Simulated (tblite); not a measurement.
Parent: `[O:1]=[C:2]([OH:3])[C:4]#[C:5][CH2:6][N:7]([SiH3:8])[SiH3:9]` with O1–C2–O3–H 0°, C5–C6–N7–Si8 81°, C4H9NO2Si2.

The geometries are computed with GFN2-xTB (gas phase). One conformer each, not checked by frequencies here.

```json
{"coordinate of the parent": "O1=C2", "value": "1.204 Å"}
{"coordinate of the parent": "C2–O3", "value": "1.341 Å"}
{"coordinate of the parent": "C2–C4", "value": "1.436 Å"}
{"coordinate of the parent": "C4≡C5", "value": "1.204 Å"}
{"coordinate of the parent": "C5–C6", "value": "1.447 Å"}
{"coordinate of the parent": "C6–N7", "value": "1.452 Å"}
{"coordinate of the parent": "N7–Si8", "value": "1.740 Å"}
{"coordinate of the parent": "N7–Si9", "value": "1.742 Å"}
{"coordinate of the parent": "O1–C2–O3", "value": "123.4°"}
{"coordinate of the parent": "O1–C2–C4", "value": "124.7°"}
{"coordinate of the parent": "O3–C2–C4", "value": "112.0°"}
{"coordinate of the parent": "C2–C4–C5", "value": "177.4°"}
{"coordinate of the parent": "C4–C5–C6", "value": "174.3°"}
{"coordinate of the parent": "C5–C6–N7", "value": "111.1°"}
{"coordinate of the parent": "C6–N7–Si8", "value": "115.8°"}
{"coordinate of the parent": "C6–N7–Si9", "value": "115.9°"}
{"coordinate of the parent": "Si8–N7–Si9", "value": "125.4°"}
```

Question: How does the shared frame change in `[CH3:1][SiH2:2][N:3]([SiH3:4])[CH2:5][C:6]#[C:7][C:8](=[O:9])[OH:10]` with C1–Si2–N3–Si4 69°, Si2–N3–C5–C6 74°, C7–C8–O10–H 180°, C5H11NO2Si2? Atoms pair as O1 = O9, C2 = C8, O3 = O10, C4 = C7, C5 = C6, C6 = C5, N7 = N3, Si8 = Si4, Si9 = Si2 (parent first).

Answer: 
```csv
parent,relative,value in the relative,change
O1=C2,O9=C8,1.205 Å,+0.001
C2–O3,C8–O10,1.340 Å,-0.001
C2–C4,C8–C7,1.434 Å,-0.002
C4≡C5,C7≡C6,1.205 Å,+0.001
C5–C6,C6–C5,1.446 Å,-0.001
C6–N7,C5–N3,1.450 Å,-0.002
N7–Si8,N3–Si4,1.736 Å,-0.004
N7–Si9,N3–Si2,1.750 Å,+0.008
O1–C2–O3,O9–C8–O10,123.4°,0.0
O1–C2–C4,O9–C8–C7,124.0°,-0.7
O3–C2–C4,O10–C8–C7,112.6°,+0.6
C2–C4–C5,C8–C7–C6,176.6°,-0.8
C4–C5–C6,C7–C6–C5,174.4°,+0.1
C5–C6–N7,C6–C5–N3,111.8°,+0.7
C6–N7–Si8,C5–N3–Si4,116.2°,+0.4
C6–N7–Si9,C5–N3–Si2,117.3°,+1.4
Si8–N7–Si9,Si4–N3–Si2,123.0°,-2.4
```

Of the parent's bonds, N7–Si9 changes most (+0.008 Å). Bonds of the relative outside the shared frame: C1–Si2 1.894 Å. Point group C1 → C1.

Question: How does the shared frame change in `[O:1]=[C:2]([C:3]#[C:4][CH2:5][N:6]([SiH3:7])[SiH3:8])[SiH2:9][OH:10]` with C4–C5–N6–Si7 81°, O1–C2–Si9–O10 0°, C2–Si9–O10–H 0°, C4H11NO2Si3? Atoms pair as O1 = O1, C2 = C2, C4 = C3, C5 = C4, C6 = C5, N7 = N6, Si8 = Si7, Si9 = Si8 (parent first).

Answer: 
```csv
parent,relative,value in the relative,change
O1=C2,O1=C2,1.220 Å,+0.016
C2–C4,C2–C3,1.416 Å,-0.020
C4≡C5,C3≡C4,1.208 Å,+0.004
C5–C6,C4–C5,1.445 Å,-0.002
C6–N7,C5–N6,1.453 Å,+0.001
N7–Si8,N6–Si7,1.738 Å,-0.002
N7–Si9,N6–Si8,1.738 Å,-0.004
O1–C2–C4,O1–C2–C3,124.8°,+0.1
C2–C4–C5,C2–C3–C4,177.4°,0.0
C4–C5–C6,C3–C4–C5,173.5°,-0.8
C5–C6–N7,C4–C5–N6,112.3°,+1.2
C6–N7–Si8,C5–N6–Si7,115.7°,-0.1
C6–N7–Si9,C5–N6–Si8,115.8°,-0.1
Si8–N7–Si9,Si7–N6–Si8,125.7°,+0.3
```

Of the parent's bonds, C2–C4 changes most (-0.020 Å). Bonds of the relative outside the shared frame: C2–Si9 1.931, Si9–O10 1.618 Å. Point group C1 → Cs.

Time and hardware: 3 timed runs behind this (GFN2-xTB geometry optimisation; inputs of 18 to 21 atoms) needed 1.9 to 5.2 s of wall time each, on one thread of Arm Neoverse N1. The hosts were shared, so the times are rough.
